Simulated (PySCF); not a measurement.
NMR problem set

Gas phase, relativity neglected, one averaged value for each set of equivalent atoms, one conformer. GFN2-xTB geometry; NMR shieldings at PBE0/pcSseg-1/GIAO; PySCF 2.14.

Referencing at the same level of theory: $^{1}$H and $^{13}$C vs TMS. Splittings of carbon signals by F and P are missing where no couplings were computed. Where no couplings were computed, multiplicities follow the n + 1 count of equivalent neighbours, and m marks all less simple cases (inequivalent or close neighbours, rings, F or P nearby). Shifts are as computed. Against solution values, carbons near 30 ppm lie about +3 ppm off and those near 130 ppm about +5 ppm; carbons on Cl a further +6 ppm. Of 1211 compounds with measured shifts, 218 miss one by over three times the rms of a fit or turn the order of signals round; such compounds aren't used in these exercises. Carbons bonded to Cl come out too deshielded. OH and NH positions are gas-phase values without hydrogen bonding to other molecules.

Question: C₅H₆Cl₃NSi. $^{1}$H NMR (400 MHz, computed): δ 12.66 (br s, 1H), 4.34 (s, 3H), 3.87 (s, 2H). $^{13}$C{$^{1}$H} NMR (computed): δ 171.4, 122.9, 110.2, 89.5, 26.5. Give a structure.

Answer: SMILES C(=N/[H])(/CC#C[SiH3])C(Cl)(Cl)Cl. The formula gives 3 degrees of unsaturation (no ring in the answer). 5 carbon signals for 5 carbons: no two carbons are equivalent. Carbon types of the structure: 4 × C, 1 × CH2, leaving 4 H on heteroatoms. δC 171.4: C=N carbon. δC 122.9: fully substituted sp3 carbon bonded to 3 Cl; 3 electronegative neighbours deshield it. δC 110.2, 89.5: alkyne carbon. δH 12.66: hydrogen on an imine nitrogen; exchangeable; this is the value without hydrogen bonding to other molecules.

The shifts were computed for this structure.

Question: C₉H₈NP. $^{1}$H NMR (600 MHz, computed): δ 8.97 (d, 1H), 8.90 (m, 1H), 8.75 (m, 1H), 7.60 (m, 1H), 6.64 (m, 1H), 5.88 (m, 1H), 5.19 (m, 1H), 2.87 (m, 1H). $^{13}$C{$^{1}$H} NMR (computed): δ 160.2 (CH), 156.0 (CH), 146.3 (CH), 145.3 (CH), 135.7 (C), 130.1 (CH), 129.9 (CH2), 106.5 (CH), 85.4 (C). What is it?

Answer: `C#CP(C=C)c1cccnc1`. 9 carbon signals for 9 carbons: no two carbons are equivalent. Carbon types of the structure: 2 × C, 6 × CH, 1 × CH2, which accounts for all hydrogens. δC 160.2, 156.0: aromatic CH next to a ring nitrogen; the adjacent pyridine-type nitrogen withdraws density from it. δC 146.3: alkene CH; an sp2 carbon of a C=C bond. δC 129.9: terminal =CH2 carbon; an sp2 carbon of a C=C bond. δH 8.97, 8.90: hydrogen on an aromatic CH next to a ring nitrogen; ring current plus the neighbouring ring nitrogen.

The data come from this structure; uniqueness wasn't tested.

Of two timed runs behind this (PBE0/pcSseg-1 NMR shielding; inputs of 16 to 19 atoms), the shorter took 50 s of wall time and the longer 59 s, on one thread of Arm Neoverse V1 or Arm Neoverse V2. The hosts were shared with other jobs, which can slow a run.
